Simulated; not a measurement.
A set of 12 reactions (ligand exchange), with CCSD(T)/CBS values in kJ/mol:

```json
{"reaction": "`B[S][AlH2]` + `OC[SiH2][SiH3]` → `[AlH2][O]C[SiH2][SiH3]` + `BS`", "ΔE": "-36.5"}
{"reaction": "`NC[SiH2][NH][AlH2]` + `[SiH3]S` → `NC[SiH2]S[SiH3]` + `[NH2][AlH2]`", "ΔE": "-12.9"}
{"reaction": "`N[Si](O)(O)F` + H–F → `O[Si](O)(F)F` + NH₃", "ΔE": "-79.7"}
{"reaction": "`CO[CH2][AlH][F]` + `CC(C)N` → `CC(C)[NH][AlH][F]` + `COC`", "ΔE": "-119.5"}
{"reaction": "`O[SiH](O)[Si](F)(F)F` + CH₃NH₂ → `CN[Si](F)(F)F` + `O[SiH2]O`", "ΔE": "-103.1"}
{"reaction": "`BO[SiH2]SC` + `OB[SiH2][AlH2]` → `BOB[SiH2][AlH2]` + `CS[SiH2]O`", "ΔE": "21.1"}
{"reaction": "`B[S][AlH2]` + `CBNC` → `BN(C)BC` + `[AlH2][SH]`", "ΔE": "-20.8"}
{"reaction": "`C=C[CH2][Al]([F])[Cl]` + H₂S → `[F][Al]([SH])[Cl]` + `C=CC`", "ΔE": "-108.9"}
{"reaction": "`C[SiH2]NCF` + `PS` → `C[SiH2]SP` + `NCF`", "ΔE": "-20.0"}
{"reaction": "`N[SiH2]O[SiH](N)Cl` + `N[SiH2]S` → `N[SiH2]S[SiH2]N` + `N[SiH](O)Cl`", "ΔE": "45.7"}
{"reaction": "`[NH2][Al]([OH])[SiH3]` + CH₃OH → `C[O][Al]([NH2])[SiH3]` + H₂O", "ΔE": "1.3"}
{"reaction": "`B[SiH2]Cl` + `OCCO` → `BOCCO` + `[SiH3]Cl`", "ΔE": "-162.9"}
```

Calculated with an electronic-structure code (gas phase, PBE0-D4/def2-TZVP geometries, no zero-point term in ΔE). CCSD(T)/CBS adds triple-zeta CCSD(T) − MP2 to the extrapolated MP2 energy (def2 sets, frozen cores). This one scheme is used for every species. Functionals use def2-TZVPP. B3LYP here is the variant with VWN-RPA as its local correlation; programs differ in this. One conformer a species, not always the lowest.

(1) Give the mean, mean absolute and largest difference (level minus CCSD(T)/CBS, kJ/mol) for: PBE-D4, r2SCAN-D4, B3LYP-D4, ωB97X-V, ωB97M-V, B2PLYP, PBE, r2SCAN, PBE0, SCS-MP2/def2-TZVPP, CCSD/def2-TZVPP, CCSD(T)/def2-TZVPP, HF/def2-QZVPP, MP2/def2-QZVPP. (An estimate is asked.)

The largest T1 diagnostic in the set is 0.017, for `BOB[SiH2][AlH2]` (customary mark 0.02).

CCSD(T)/CBS is a level of theory with its own doubt, and the functionals carry their triple-zeta basis error, so these figures describe this set and don't rank the functionals.

Results:

(1) The program gave:
```csv
level,mean,mean absolute,largest
PBE-D4,2.1,9.5,25.1
r2SCAN-D4,-0.5,3.9,6.7
B3LYP-D4,-0.7,3.1,-9.4
ωB97X-V,1.3,2.1,5.6
ωB97M-V,0.3,2.2,6.1
B2PLYP,-1.0,3.8,-7.4
PBE,2.4,8.8,24.2
r2SCAN,-0.3,3.9,-6.8
PBE0,2.0,6.0,12.9
SCS-MP2/def2-TZVPP,-1.3,4.4,-8.1
CCSD/def2-TZVPP,0.4,3.6,7.7
CCSD(T)/def2-TZVPP,0.4,2.2,4.2
HF/def2-QZVPP,-2.0,12.2,26.7
MP2/def2-QZVPP,-2.0,2.7,-7.6
```

Wall-clock times of runs on species here (2 to 15 atoms): PBE-D4/def2-TZVPP single point (47 runs), 0.2 to 15 s each on 2 to 4 threads, plus one NVIDIA H100 GPU for 5 of the runs; B97M-V/def2-TZVPP single point (32 runs), 0.45 to 14 s each on 2 to 4 threads; MP2/def2-QZVPP single point (36 runs), 4.8 to 47 s each on 2 to 4 threads, plus one NVIDIA H100 GPU for 5 of the runs; PBE0-D4/def2-TZVP vibrational analysis (32 runs), 0.8 s to 3.7 min each on 2 to 4 threads. They ran on various AMD EPYC, Arm Neoverse and Intel Xeon processors (where recorded). Some hosts and some GPUs were shared, so the times are rough. The program was a development build.
